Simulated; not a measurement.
A set of 12 reactions (hydrolysis), with CCSD(T)/CBS values in kJ/mol:

```csv
reaction,ΔE
`NBPS` + H₂O → `OPS` + `BN`,-3.0
`Cl[SiH2]S[Si](Cl)(Cl)Cl` + H₂O → `O[Si](Cl)(Cl)Cl` + `S[SiH2]Cl`,-41.0
`B/C=C/C` + H₂O → `B/C=C/O` + CH₄,3.1
`[OH][GeH2][NH]CF` + H₂O → `[OH][GeH2][OH]` + `NCF`,-13.5
`C[SiH2][SiH2]C=N` + H₂O → `N=C[SiH2]O` + `C[SiH3]`,-92.2
`CBNC=[Se]` + H₂O → `CBO` + `NC=[Se]`,-21.3
`N[SiH2][SiH](F)S` + H₂O → `N[SiH2][SiH](O)S` + H–F,42.3
`F[Si]1(F)CS1` + H₂O → `O[Si]1(F)CS1` + H–F,29.2
`N[SiH2][SiH](F)S` + H₂O → `O[SiH2][SiH](F)S` + NH₃,-33.5
`[NH2][Hf]([NH2])([F])[Cl]` + H₂O → `[NH2][Hf]([NH2])([OH])[Cl]` + H–F,45.2
`CB(C)CN` + H₂O → `CB(C)CO` + NH₃,17.4
`C[S][Zn][F]` + H₂O → `C[S][Zn][OH]` + H–F,33.9
```

Gas-phase electronic energies from the program, PBE0-D4/def2-TZVP geometries. CBS: MP2 limit from def2 TZ/QZ plus the TZ coupled-cluster correction, frozen cores. This one scheme is used for every species. Double bonds are as drawn, so ΔE can hold a change between cis and trans. DFT in def2-TZVPP. B3LYP here is the variant with VWN-RPA as its local correlation; programs differ in this. def2 core potentials past Kr. For Ge, Hf, Se outer-core shells are correlated without core-valence functions, which leaves a few kJ/mol of doubt a bond. Scalar relativity is left out up to krypton. One conformer a species, not always the lowest.

Give the mean, mean absolute and largest difference (level minus CCSD(T)/CBS, kJ/mol) for: r2SCAN-D4, PBE0-D4, B3LYP-D4, ωB97X-V, ωB97M-V, PBE, HF/def2-TZVPP, MP2/def2-TZVPP, CCSD(T)/def2-TZVPP, HF/def2-QZVPP, MP2/def2-QZVPP, HF/CBS(def2), MP2/CBS(def2), CCSD/CBS(def2). (An estimate is asked.)

The program gave:
```tsv
level	mean	mean absolute	largest
r2SCAN-D4	-4.5	6.8	-21.7
PBE0-D4	-0.4	5.1	-14.6
B3LYP-D4	-3.4	5.4	-15.8
ωB97X-V	-3.9	6.2	-13.9
ωB97M-V	-4.1	5.9	-12.6
PBE	-3.2	7.5	-23.1
HF/def2-TZVPP	-10.9	15.6	-40.1
MP2/def2-TZVPP	-2.3	3.0	-8.2
CCSD(T)/def2-TZVPP	-2.6	2.6	-8.3
HF/def2-QZVPP	-10.7	16.5	-41.2
MP2/def2-QZVPP	-0.8	2.5	-7.1
HF/CBS(def2)	-10.7	16.6	-41.3
MP2/CBS(def2)	0.3	3.2	9.9
CCSD/CBS(def2)	-0.9	2.0	-6.4
```

The largest T1 diagnostic in the set is 0.017, for `CBNC=[Se]` (customary mark 0.02).

CCSD(T)/CBS is a level of theory with its own doubt, and the functionals carry their triple-zeta basis error, so these figures describe this set and don't rank the functionals.

Wall-clock times of runs on species here (2 to 15 atoms): PBE0-D4/def2-TZVPP single point (32 runs), 0.15 to 6 s each on 2 to 4 threads, plus one NVIDIA H100 GPU for one of the runs; wB97X-V/def2-TZVPP single point (32 runs), 0.4 to 13 s each on 2 to 4 threads, plus one NVIDIA H100 GPU for one of the runs; MP2/def2-QZVPP single point (23 runs), 4.5 to 53 s each on 2 to 4 threads, plus one NVIDIA H100 GPU for one of the runs; PBE0-D4/def2-TZVP vibrational analysis (24 runs), 0.8 s to 7.5 min each on 2 to 4 threads. They ran on various AMD EPYC, Arm Neoverse and Intel Xeon processors (where recorded). Some hosts and some GPUs were shared, and the program was a development build.
